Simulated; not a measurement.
Values are calculated unless marked as measured or tabulated.
Species: At37+. Configuration: [Kr] 4d10 4f2. Code: a radial shooting solver on a logarithmic mesh with Libxc functionals. Model: scalar-relativistic Kohn-Sham, exchange-only LDA, spin-polarised, spherical densities, point nucleus; open shells are filled with parallel spins first (spin-orbit coupling, left out, can overturn this in heavy ions).

Normalised radial functions P(r) = r R(r), r in bohr:

```
   r/bohr * 4s down, o 4d up, + 4d down (the largest magnitude, 2.03, reaches the edge; | marks zero, & curves that meet)
  0.00108                             &  *
 0.001373                             &   *
 0.001759                             &    *
 0.002236                             &    *
 0.002842                             &     *
 0.003613                             &      *
 0.004593                             &      *
 0.005839                             &      *
 0.007423                             &      *
 0.009437                             &     *
  0.01209                             &    *
  0.01537                             |&*
  0.01954                           * |&
  0.02484                       *     | &
  0.03158                   *         |   &
  0.04015                  *          |     &
  0.05104                   *         |        &
  0.06489                         *   |           &
  0.08315                             |     *        &
   0.1057                             |             *&
   0.1344                             |          &    *
   0.1708                             | &     *
   0.2172                   &*        |
   0.2761      * &                    |
   0.3509  * &                        |
   0.4461        &*                   |
   0.5717                 &  *        |
   0.7268                         &*  |
   0.9239                            &*
    1.175                             &
```

4s down: eigenvalue -2337.4 eV, 3 radial nodes at r = 0.0177, 0.0724, 0.193 bohr, <r> = 0.345 bohr, 90 % of the charge inside 0.490 bohr. 4d up: eigenvalue -1805.1 eV, 1 radial node at r = 0.179 bohr, <r> = 0.364 bohr, 90 % of the charge inside 0.532 bohr. 4d down: eigenvalue -1800.9 eV, 1 radial node at r = 0.179 bohr, <r> = 0.365 bohr, 90 % of the charge inside 0.533 bohr.

Cost: the calculation behind this needed 0.23 s of wall time on one thread (processor not recorded).
